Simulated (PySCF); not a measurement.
These compounds are isomers of formula C5H7ClO3Si.

A. SMILES C(=C)(C)[C@@H]1O[Si@@H](Cl)OC1=O
B. `InChI=1S/C5H7ClO3Si/c6-3-10-4-1-8-5(7)9-2-4/h1H,2-3,10H2`
C. `CO/C=C(/Cl)[C@H]1OC(=O)[SiH2]1`
D. `C(=C)(C=O)[Si@H](Cl)OC(C)=O`
E. `C[Si](O)(O)c1occc1Cl`

Spectrum 1. ¹H NMR (400 MHz, computed): δ 6.59 (s, 1H), 5.35 (m, 1H), 5.25 (m, 1H), 4.28 (m, 1H), 3.93 (s, 3H). ¹³C{¹H} NMR (computed): δ 182.2 (C), 154.1 (CH), 127.3 (C), 69.9 (CH), 59.4 (CH3).

Spectrum 2. ¹H NMR (400 MHz, computed): δ 7.55 (m, 1H), 6.59 (m, 1H), 2.37 (br s, 2H), 0.18 (s, 3H). ¹³C{¹H} NMR (computed): δ 159.4 (C), 150.7 (CH), 136.4 (C), 118.5 (CH), 0.9 (CH3).

Spectrum 3. ¹H NMR (400 MHz, computed): δ 9.69 (s, 1H), 7.08 (m, 1H), 6.93 (m, 1H), 5.67 (s, 1H), 2.25 (s, 3H). ¹³C{¹H} NMR (computed): δ 201.9 (CH), 178.1 (C), 156.3 (C), 155.9 (CH2), 25.0 (CH3).

Spectrum 4. ¹H NMR (400 MHz, computed): δ 6.70 (s, 1H), 5.35 (s, 2H), 4.53 (t, 2H), 3.07 (t, 2H). ¹³C{¹H} NMR (computed): δ 155.8 (CH), 148.7 (C), 110.6 (C), 73.0 (CH2), 33.6 (CH2).

Spectrum 5. ¹H NMR (400 MHz, computed): δ 5.51 (s, 1H), 5.37 (m, 1H), 5.25 (m, 1H), 4.76 (s, 1H), 2.25 (s, 3H). ¹³C{¹H} NMR (computed): δ 174.0 (C), 152.1 (C), 115.0 (CH2), 81.0 (CH), 23.7 (CH3).

Method: GIAO PBE0/pcSseg-1 shieldings, coordinates at the GFN2-xTB level, in PySCF 2.14.0 with density-fitted response routines (one conformer, averaged over atoms made equivalent by symmetry, fast rotation or ring inversion, non-relativistic Hamiltonian, gas phase).

Chemical shifts δ = σref − σ; ¹H (σref 31.72) and ¹³C (σref 186.93) against TMS, all at this level. Where no couplings were computed, multiplicities follow the n + 1 count of equivalent neighbours, and m marks all less simple cases (inequivalent or close neighbours, rings, F or P nearby). Shifts are as computed. Against solution values, carbons near 30 ppm lie about +3 ppm off and those near 130 ppm about +5 ppm; carbons on Cl a further +6 ppm. Of 1211 compounds with measured shifts, 218 miss one by over three times the rms of a fit or turn the order of signals round; such compounds aren't used in these exercises. Carbons bonded to Cl come out too deshielded. OH and NH positions are gas-phase values without hydrogen bonding to other molecules.

Task: Match each spectrum to its structure.

Result: 1–C, 2–E, 3–D, 4–B, 5–A.

- Spectrum 1 (C): 5 ¹³C signals; δC 154.1 is an alkene carbon bearing oxygen; δC 69.9 is an allylic sp3 CH bonded to O and Si.
- Spectrum 2 (E): 5 ¹³C signals; δC 0.9 is a methyl carbon bonded to Si; δH 7.55 is the hydrogen on an aromatic CH next to the ring oxygen.
- Spectrum 3 (D): 5 ¹³C signals; δC 201.9 is an aldehyde carbonyl carbon; δC 156.3 is an α carbon of a C=C–C=O unit.
- Spectrum 4 (B): 5 ¹³C signals; δC 155.8 is an alkene carbon bearing oxygen; δC 148.7 is a carbonate carbon.
- Spectrum 5 (A): 5 ¹³C signals; δC 152.1 is a fully substituted alkene carbon; δC 115.0 is a terminal =CH2 carbon.

Time and hardware: 5 timed runs behind this (PBE0/pcSseg-1 NMR shielding; inputs of 17 atoms) took 45 to 84 s of wall time each (median 80 s), on one thread of Arm Neoverse N1 or Arm Neoverse V1. The hosts were shared, so the times are rough.
